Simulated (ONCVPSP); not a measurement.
# Logarithmic derivatives: Fr (Z = 87), ONCV

```
Element                 : Fr (Z = 87)
Generator               : ONCVPSP 4.0.1
Type                    : optimised norm-conserving Vanderbilt (ONCV)
Functional              : PBE
Relativity              : scalar-relativistic
Frozen core             : [Xe] 4f14 5d10
Valence charge          : 9
Reference configuration : 6s2 6p6 7s1
Partial waves           : 6s+7s: rc 3.40 bohr, ncon 4, nbas 8, qcut 3.5 1/bohr, 2 projectors; 6p: rc 2.15 bohr, ncon 5, nbas 9, qcut 3.8 1/bohr, 3 projectors, debl 1 Ha; d scattering state at 0.05 Ha: rc 2.75 bohr, ncon 4, nbas 9, qcut 3.7 1/bohr, 2 projectors, debl 1 Ha; f scattering state at 0.03 Ha: rc 3.60 bohr, ncon 5, nbas 8, qcut 3.4 1/bohr, 3 projectors, debl 0.4 Ha
Local potential         : polynomial inside 1.95 bohr (lpopt 3, dvloc0 6 Ha)
Core correction         : Teter function fitted to the true core (icmod 2), fcfact 0.55
```

The phase is arctan(r·R′/R) of the radial function R(r), unwrapped; energies in Ha, scanned from -3 to 5 Ha. A pole is an energy at which the radial function vanishes at the test radius. The pseudo phase is shifted by a multiple of π to meet the all-electron one at the reference energy, and phase errors are pseudo minus all-electron; the curves can meet again beyond the range given. Levels narrower than the energy grid can be missing from the lists of poles.

Problem. For each channel, where are the poles, and over which energies does the pseudopotential scatter like the atom?

Solution.

```
channel  radius (bohr)  reference energy (Ha)  poles, all-electron      poles, pseudo  unbroken range about the reference energy with phases within 0.05 rad  phase error 1 Ha above the reference energy (rad)
      s           3.45                  -0.08    -1.01, 1.15, 4.29  -1.01, 1.09, 3.00                                                              below 1.5                                             -0.009
      p           2.19                  -0.45                 1.03               1.03                                                        the whole range                                             +0.000
      d           2.80                   0.05          -2.10, 1.21         1.21, 4.92                                                            -2.1 to 2.4                                             +0.000
      f           3.66                   0.03     0.43, 1.67, 3.92         0.43, 1.73                                                              below 1.2                                             -0.002
```

Note: ghosts flagged at negative energy: p at -348.9 eV; GHOST(+) flagged for f at 35.2 eV, f at 560.3 eV. A true bound ghost makes a file unfit for plane-wave use.

Phases in the p channel:

| E (Ha) | all-electron | pseudo |
| --- | --- | --- |
| -2.98 | 1.280 | 1.280 |
| -2.54 | 1.229 | 1.229 |
| -2.10 | 1.147 | 1.147 |
| -1.66 | 0.987 | 0.987 |
| -1.22 | 0.583 | 0.583 |
| -0.78 | -0.428 | -0.428 |
| -0.34 | -1.120 | -1.120 |
| 0.10 | -1.368 | -1.368 |
| 0.54 | -1.487 | -1.487 |
| 0.98 | -1.563 | -1.563 |
| 1.42 | -1.624 | -1.624 |
| 1.86 | -1.683 | -1.683 |
| 2.30 | -1.753 | -1.753 |
| 2.74 | -1.860 | -1.861 |
| 3.18 | -2.081 | -2.083 |
| 3.62 | -2.763 | -2.786 |
| 4.06 | -3.912 | -3.942 |
| 4.50 | -4.321 | -4.340 |
| 4.94 | -4.472 | -4.488 |

Time and hardware: the ONCVPSP run behind this took 12 s on one thread (processor not recorded).
